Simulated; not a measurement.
The numbers below are computed, except where a source is named.
All-electron atom: Ds in [Hg] 5f14 6p5.75 6d9 7s1 7p0.25 (fractional occupations, a model configuration).

Level of theory: Dirac Kohn-Sham, LDA (Slater exchange, Perdew-Wang correlation), spin-unpolarised, spherical densities, finite nucleus; open shells fill j = l - 1/2 first; Fermi nuclear charge, rms radius 6.05 fm (estimated from 0.836 A^(1/3) + 0.57 fm) (a radial shooting solver on a logarithmic mesh with Libxc functionals).

Energy parts (eV):
total: -1225598.78
kinetic: 1713349.43
electron-nucleus: -3361518.52
Hartree: 440413.74
exchange-correlation: -17843.43

Orbitals (lengths in bohr, moments of r in powers of bohr; <r^-3> diverges for s and p1/2; r(max) is where P^2 peaks):
\begin{tabular}{lrrrrrr}
orbital & occ. & eigenvalue (eV) & <r> & r(max) & <r^-3> & <1/r> \\ \hline
1s1/2 & 2 & -182063.6 & 0.01018 & 0.005550 & - & 177.4 \\
2s1/2 & 2 & -36655.77 & 0.04174 & 0.03591 & - & 47.21 \\
2p1/2 & 2 & -35708.65 & 0.03254 & 0.02369 & - & 47.78 \\
2p3/2 & 4 & -25934.97 & 0.04557 & 0.03534 & 69050 & 28.13 \\
3s1/2 & 2 & -9762.456 & 0.1103 & 0.1031 & - & 16.62 \\
3p1/2 & 2 & -9295.524 & 0.1021 & 0.09386 & - & 16.67 \\
3p3/2 & 4 & -6943.253 & 0.1253 & 0.1165 & 18590 & 11.43 \\
3d3/2 & 4 & -6202.311 & 0.1069 & 0.08816 & 3367 & 11.34 \\
3d5/2 & 6 & -5790.562 & 0.1133 & 0.09375 & 2276 & 10.53 \\
4s1/2 & 2 & -2751.353 & 0.2370 & 0.2283 & - & 7.084 \\
4p1/2 & 2 & -2523.419 & 0.2324 & 0.2225 & - & 7.012 \\
4p3/2 & 4 & -1858.288 & 0.2752 & 0.2642 & 5397 & 5.226 \\
4d3/2 & 4 & -1500.410 & 0.2668 & 0.2502 & 953.4 & 5.060 \\
4d5/2 & 6 & -1390.820 & 0.2783 & 0.2610 & 621.5 & 4.771 \\
4f5/2 & 6 & -920.1355 & 0.2577 & 0.2137 & 168.1 & 4.556 \\
4f7/2 & 8 & -888.1399 & 0.2631 & 0.2183 & 152.8 & 4.448 \\
5s1/2 & 2 & -695.3991 & 0.4704 & 0.4559 & - & 3.271 \\
5p1/2 & 2 & -594.3797 & 0.4787 & 0.4604 & - & 3.169 \\
5p3/2 & 4 & -406.1158 & 0.5641 & 0.5397 & 1518 & 2.473 \\
5d3/2 & 4 & -258.3401 & 0.5995 & 0.5597 & 240.1 & 2.267 \\
5d5/2 & 6 & -231.4173 & 0.6258 & 0.5825 & 153.0 & 2.147 \\
5f5/2 & 6 & -59.0872 & 0.7447 & 0.6350 & 29.31 & 1.752 \\
5f7/2 & 8 & -53.7126 & 0.7634 & 0.6482 & 26.07 & 1.705 \\
6s1/2 & 2 & -118.4418 & 0.9775 & 0.9139 & - & 1.429 \\
6p1/2 & 2 & -83.2432 & 1.050 & 0.9633 & - & 1.315 \\
6p3/2 & 3.75 & -46.4166 & 1.296 & 1.163 & 274.7 & 1.013 \\
6d3/2 & 4 & -8.1608 & 1.817 & 1.437 & 23.75 & 0.7196 \\
6d5/2 & 5 & -5.6694 & 2.000 & 1.536 & 13.39 & 0.6541 \\
7s1/2 & 1 & -8.6379 & 2.629 & 2.216 & - & 0.4868 \\
7p1/2 & 0.25 & -2.7716 & 3.525 & 2.753 & - & 0.3620 \\
7p3/2 & 0 & -0.8887 & 5.166 & 3.882 & 10.85 & 0.2453 \\
\end{tabular}

The highest occupied level is 7p1/2 at -2.772 eV. The electron density at the nucleus is 2.903e+07 e/bohr^3. The density falls to 0.001 e/bohr^3 at r = 4.49 bohr.

The run behind this took 0.25 s of wall time on one thread (processor not recorded).
